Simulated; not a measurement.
Reactions of `N[SiH](F)O[SiH](N)F`.

Computed with an electronic-structure code on PBE0-D4/def2-TZVP structures; ΔE is electronic, products minus reactants. CCSD(T)/CBS adds triple-zeta CCSD(T) − MP2 to the extrapolated MP2 energy (def2 sets, frozen cores). This one scheme is used for every species. Functionals use def2-TZVPP. Elements past krypton have def2 core potentials. For Ge, Mo outer-core shells are correlated without core-valence functions, which leaves a few kJ/mol of doubt a bond. Scalar relativity is left out up to krypton. One conformer a species, not always the lowest.

```csv
reaction,PBE-D4 (kJ/mol),CCSD(T)/CBS(def2) (kJ/mol)
`N[Si@@H](F)O[Si@@H](N)F` + CH₃NH₂ → `CN[SiH](N)F` + `N[SiH](O)F`,49,57
`N[Si@@H](F)O[Si@@H](N)F` + H₂ → `N[SiH2]F` + `N[SiH](O)F`,102,114
`N[Si@@H](F)O[Si@@H](N)F` + `[NH]=[Mo](=[NH])([OH])[F]` → `N[Si@H](F)O[Si@@H](N)O` + `[NH]=[Mo](=[NH])([F])[F]`,9,16
`N[Si@@H](F)O[Si@@H](N)F` + NH₃ → `N[SiH](N)F` + `N[SiH](O)F`,53,60
`N[Si@@H](F)O[Si@@H](N)F` + `[NH2][GeH3]` → `N[SiH2]F` + `[NH2][GeH2][O][SiH](N)F`,62,68
`N[Si@@H](F)O[Si@@H](N)F` + `N[SiH2]N` → `N[SiH2]N[SiH](N)F` + `N[SiH](O)F`,39,48
`N[Si@@H](F)O[Si@@H](N)F` + `CO[SiH](N)O` → `N[Si@H](F)O[Si@@H](N)O` + `CO[SiH](N)F`,-6,-6
`N[Si@@H](F)O[Si@@H](N)F` + H–F → `N[SiH](F)F` + `N[SiH](O)F`,-27,-22
`N[Si@@H](F)O[Si@@H](N)F` + `C[SiH](N)[GeH2][NH2]` → `C[Si@H](N)[Si@@H](N)F` + `[NH2][GeH2][O][SiH](N)F`,83,97
`N[Si@@H](F)O[Si@@H](N)F` + `C=N` → `N=C[SiH](N)F` + `N[SiH](O)F`,120,138
```

Largest T1 diagnostic: 0.022, for `[NH]=[Mo](=[NH])([OH])[F]`.

Wall times of runs on species here (2 to 15 atoms): PBE0-D4/def2-TZVPP single point (23 runs), 0.05 to 19 s each on 2 to 4 threads, plus one NVIDIA H100 GPU for 5 of the runs; PBE0-D4/def2-TZVP vibrational analysis (17 runs), 0.15 s to 2.9 min each on 2 to 4 threads. They ran on various AMD EPYC, Arm Neoverse and Intel Xeon processors (where recorded). Some hosts and some GPUs were shared, and the program was a development build.
